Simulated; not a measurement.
Rn84+, 2 electrons, occupied as [He] (the NIST ground configuration). Calculated with a radial shooting solver on a logarithmic mesh with Libxc functionals: Dirac Kohn-Sham, relativistic LDA (MacDonald-Vosko exchange, VWN5 correlation), spin-unpolarised, spherical densities, finite nucleus; Fermi nuclear charge, rms radius 5.6915 fm.

Radial electron density D(r) = 4 pi r^2 rho(r):

```
   r/bohr * D(r) (the largest magnitude, 103, reaches the edge; | marks zero)
 0.001624 |            *
 0.001787 |              *
 0.001952 |                *
 0.002148 |                  *
 0.002365 |                    *
 0.002582 |                      *
 0.002842 |                         *
 0.003129 |                            *
 0.003417 |                               *
 0.003761 |                                  *
  0.00414 |                                     *
 0.004521 |                                       *
 0.004976 |                                          *
 0.005477 |                                             *
 0.005981 |                                                *
 0.006584 |                                                  *
 0.007247 |                                                    *
 0.007914 |                                                     *
 0.008711 |                                                      *
 0.009589 |                                                      *
  0.01047 |                                                     *
  0.01153 |                                                    *
  0.01259 |                                                 *
  0.01385 |                                              *
  0.01525 |                                          *
  0.01665 |                                      *
  0.01833 |                                 *
  0.02018 |                            *
  0.02204 |                       *
  0.02426 |                  *
   0.0267 |              *
  0.02916 |          *
  0.03209 |       *
  0.03533 |    *
  0.03858 |  *
  0.04246 | *
  0.04674 |*
  0.05104 |*
  0.05618 *
  0.06185 *
  0.06753 *
  0.07434 *
  0.08118 *
  0.08936 *
  0.09836 *
   0.1074 *
```

D(r) has 1 maximum, at r = 0.00914 bohr.

Timing: the calculation behind this took 0.02 s of wall time on one thread (processor not recorded).
